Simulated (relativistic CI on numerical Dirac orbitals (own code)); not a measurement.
## Electric-dipole lines of At11+

These numbers are calculated, not measured: Dirac-Coulomb-Breit CI, separate exchange-only KLI orbitals for each configuration, QED by a radiative potential, unscaled Slater integrals (own radial code, finite nucleus).

Configuration list (outside the closed core [Kr] 4d10 4f14): 5s²5p⁶5d⁶, 5s²5p⁶5d⁵6s, 5s²5p⁶5d⁵5f, 5s²5p⁵5d⁷, 5s²5p⁶5d⁴6s², 5s²5p⁶5d⁵6p, 5s²5p⁴5d⁸, 5s²5p⁶5d⁵5g, 5s²5p⁶5d⁴6s6p, 5s5p⁶5d⁷, 5s²5p⁶5d⁵6d, 5s²5p⁶5d⁵7s, 5s²5p⁶5d⁵7p, 5p⁶5d⁸, 5s5p⁵5d⁸, 5s5p⁶5d⁵6s². Levels of other configurations are missing.

| λ vac (Å) | Lower | Upper | A (s⁻¹) | E lower (cm⁻¹) | E upper (cm⁻¹) |
| --- | --- | --- | --- | --- | --- |
| 160.45 | 5s²5p⁶5d⁶ ⁵D4 [1] | 5s²5p⁶5d⁵6p ³G°4 [165] | 1.29e+10 | 0 | 623246 |
| 163.28 | 5s²5p⁶5d⁶ ⁵D3 [4] | 5s²5p⁶5d⁵6p ⁵D°2 [185] | 4.00e+10 | 26592 | 639051 |
| 164.89 | 5s²5p⁶5d⁶ ⁵D4 [6] | 5s²5p⁶5d⁵6p ³G°3 [192] | 3.51e+10 | 35734 | 642204 |
| 166.21 | 5s²5p⁶5d⁶ ⁵D4 [1] | 5s²5p⁶5d⁵6p ⁵P°3 [135] | 4.20e+10 | 0 | 601642 |
| 166.49 | 5s²5p⁶5d⁶ ⁵D4 [6] | 5s²5p⁶5d⁵6p ³F°4 [181] | 1.98e+10 | 35734 | 636362 |
| 166.81 | 5s²5p⁶5d⁶ ⁵D4 [1] | 5s²5p⁶5d⁵6p ³D°3 [132] | 3.57e+10 | 0 | 599467 |
| 168.18 | 5s²5p⁶5d⁶ ³H6 [8] | 5s²5p⁶5d⁵6p ³H°6 [196] | 3.63e+10 | 48653 | 643261 |
| 169.26 | 5s²5p⁶5d⁶ ³P2 [2] | 5s²5p⁶5d⁵6p ⁵P°2 [133] | 4.27e+10 | 9237 | 600031 |
| 172.14 | 5s²5p⁶5d⁶ ⁵D3 [4] | 5s²5p⁶5d⁵6p ³F°4 [141] | 2.24e+10 | 26592 | 607510 |
| 172.86 | 5s²5p⁶5d⁶ ³P2 [2] | 5s²5p⁶5d⁵6p ³D°3 [126] | 2.35e+10 | 9237 | 587750 |
| 173.50 | 5s²5p⁶5d⁶ ⁵D4 [1] | 5s²5p⁶5d⁵6p ³G°5 [122] | 2.48e+10 | 0 | 576365 |
| 173.62 | 5s²5p⁶5d⁶ ⁵D4 [1] | 5s²5p⁶5d⁵6p ³F°4 [120] | 2.44e+10 | 0 | 575959 |
| 175.56 | 5s²5p⁶5d⁶ ⁵D4 [1] | 5s²5p⁶5d⁵6p ⁵G°5 [114] | 1.01e+10 | 0 | 569602 |
| 176.29 | 5s²5p⁶5d⁶ ³G5 [7] | 5s²5p⁶5d⁵6p ³H°6 [152] | 1.69e+10 | 47128 | 614389 |
| 176.76 | 5s²5p⁶5d⁶ ³H6 [8] | 5s²5p⁶5d⁵6p ³H°6 [152] | 2.66e+10 | 48653 | 614389 |
| 177.06 | 5s²5p⁶5d⁶ ⁵D4 [6] | 5s²5p⁶5d⁵6p ³H°5 [134] | 1.32e+10 | 35734 | 600528 |
| 457.46 | 5s²5p⁶5d⁵6s ⁷S3 [35] | 5s²5p⁶5d⁵6p ⁷P°4 [128] | 1.53e+10 | 373893 | 592492 |
| 460.46 | 5s²5p⁶5d⁵6s ⁵G6 [41] | 5s²5p⁶5d⁵6p ³H°6 [196] | 7.88e+09 | 426088 | 643261 |
| 461.67 | 5s²5p⁶5d⁵6s ⁷S3 [37] | 5s²5p⁶5d⁵6p ³G°4 [165] | 1.08e+10 | 406639 | 623246 |
| 465.71 | 5s²5p⁶5d⁵6s ⁵G6 [41] | 5s²5p⁶5d⁵6p ⁵H°7 [190] | 1.54e+10 | 426088 | 640815 |

Terms are leading LS components. Brackets give the number of a level in order of energy, since labels repeat. The list gives strong lines, with weight on those to low levels, without lines whose two gauges differ by over a factor of 2.5, among the lowest 200 of 2650 levels, so that lines to higher ones, which can be the strongest, are missing. Levels whose partners in the same complex of configurations lie outside the list can be far off, and so can their lines. Rates are taken at the computed energies, electric ones in the length gauge.

At this charge energies of transitions that change n are usually good to better than 1 %, and those within a shell (Δn = 0) to a few per cent. Terms inside the open d or f shell come out 10 to 20 % too wide with unscaled integrals. Levels and lines within the n = 5 or 6 shells can be off by up to 10 % or somewhat more, and those that change n by about 2 %, since core polarisation is missing.

LS names give the leading component of a level, which can be under half, so a name can repeat, a term be missing and a line seem to break the LS rules.

Time and hardware: the calculation behind this needed 2.6 s of wall time on one thread (processor not recorded).
